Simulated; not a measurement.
Reactions of `CO[SiH](N)F`.

Program: an electronic-structure code. Geometries: PBE0-D4/def2-TZVP. ΔE: electronic, gas phase. CBS: MP2 limit from def2 TZ/QZ plus the TZ coupled-cluster correction, frozen cores. This one scheme is used for every species, atoms too. Open shells (•) are unrestricted, without spin–orbit coupling. Spin–orbit coupling would lower the free atoms: a little for F. Each species was taken in one conformer, which may not be the lowest.

Problem. Order these by ΔE at CCSD(T)/CBS, lowest first. (Estimate.)
A. `CO[SiH](N)F` → `CON` + `F[SiH]`
B. `CO[SiH](N)F` + `C=C[SiH](N)OC` → `CO[Si@@H](N)[Si@@H](N)OC` + `C=CF`
C. `CO[SiH](N)F` + NH₃ → `CO[SiH](N)N` + H–F
D. `CO[SiH](N)F` → F• + `CO[SiH]N`•
E. `CO[SiH](N)F` + `NC[SiH2]Cl` → `CNC[SiH2]Cl` + `N[SiH](O)F`
F. `CO[SiH](N)F` + CH₃NH₂ → `CN[SiH](F)OC` + NH₃
G. `CO[SiH](N)F` + `[OH]`• → `CO[Si](N)F`• + H₂O
H. `CO[SiH](N)F` → H• + `CO[Si](N)F`•

Solution. G (-23.2 kcal/mol), E (-5.9 kcal/mol), F (-1.0 kcal/mol), C (+21.5 kcal/mol), B (+64.8 kcal/mol), H (+103.4 kcal/mol), A (+146.3 kcal/mol), D (+167.0 kcal/mol).

Largest T1 diagnostic: 0.015, for `F[SiH]`.

Wall times of runs on species here: PBE0-D4/def2-TZVP vibrational analysis (12 runs), 0.8 s to 4 min each. They ran on 2 to 4 threads of AMD EPYC 7R13 or Intel Xeon Platinum 8581C (where recorded). Some shared hosts; development build.
